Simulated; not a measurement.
Correlation energies from several functionals, in hartree. Species: Be2+ [He]; Bi [Hg] 6p3; Cn [Rn] 5f14 6d10 7s2. Calculated with a radial shooting solver on a logarithmic mesh with Libxc functionals: non-relativistic Kohn-Sham, LDA (Slater exchange, Perdew-Wang correlation), spin-polarised, spherical densities, point nucleus. Every spin shell is full or empty, so the densities are truly spherical. Functionals are evaluated on that one density, not self-consistently.

functional,Be2+,Bi,Cn
PW92,-0.14967,-8.6279,-12.205
PZ,-0.14894,-8.6341,-12.223
Wigner,-0.10416,-4.4171,-6.0873
Chachiyo,-0.14643,-8.5334,-12.085
PBE,-0.045606,-5.0904,-7.4196
PBEsol,-0.058176,-5.6969,-8.2423
P86,-0.048015,-5.7209,-8.2934
AM05,-0.13042,-8.1364,-11.581
OP (B88),-0.065675,-4.3862,-6.1751
TPSS,-0.046633,-5.0859,-7.4146
revTPSS,-0.049158,-5.1296,-7.4666
SCAN,-0.041486,-5.1244,-7.4783
r2SCAN,-0.041486,-5.1422,-7.4781
Tao-Mo,-0.031651,-4.9753,-7.2912

Time and hardware: 3 timed runs behind this took 0.06 to 0.33 s of wall time each, on one thread (processor not recorded).
